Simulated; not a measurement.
Zr XIV, 27 electrons, occupied as [Ar] 3d9 (the NIST ground configuration).

Method: scalar-relativistic Kohn-Sham, PBEsol, spin-unpolarised, spherical densities, finite nucleus; Fermi nuclear charge, rms radius 4.2694 fm; computed with a radial shooting solver on a logarithmic mesh with Libxc functionals.

Energy parts (eV):
| part | energy |
|---|---|
| total | -96156.651 |
| kinetic | 98908.624 |
| electron-nucleus | -223571.619 |
| Hartree | 31304.662 |
| exchange-correlation | -2798.318 |

Orbitals (lengths in bohr, moments of r in powers of bohr; <r^-3> diverges for s and p1/2):
| orbital | occ. | eigenvalue (eV) | <r^-3> |
|---|---|---|---|
| 1s | 2 | -18113.97 | - |
| 2s | 2 | -2762.883 | - |
| 2p | 6 | -2497.248 | 2157 |
| 3s | 2 | -680.7314 | - |
| 3p | 6 | -593.6173 | 364.4 |
| 3d | 9 | -451.8203 | 48.82 |

The highest occupied level is 3d at -451.82 eV. The electron density at the nucleus is 7.584e+04 e/bohr^3 (large components only). Summed over all electrons, <r^2> = 4.082 bohr^2, which gives a Langevin (diamagnetic) susceptibility term of -3.23 x 10^-6 cm^3/mol. For comparison, the ionisation energy in NIST's Atomic Spectra Database is 470 eV (theoretical). In exact Kohn-Sham theory the highest level is minus the ionisation energy, but local and semilocal functionals leave it too shallow, through self-interaction and a potential that decays too fast; potentials with the right tail come closer.

Beside tabulated values, note that spin-unpolarised runs miss the spin-polarisation part of the exchange energy of open shells.

The calculation behind this took 0.05 s on one thread (processor not recorded).
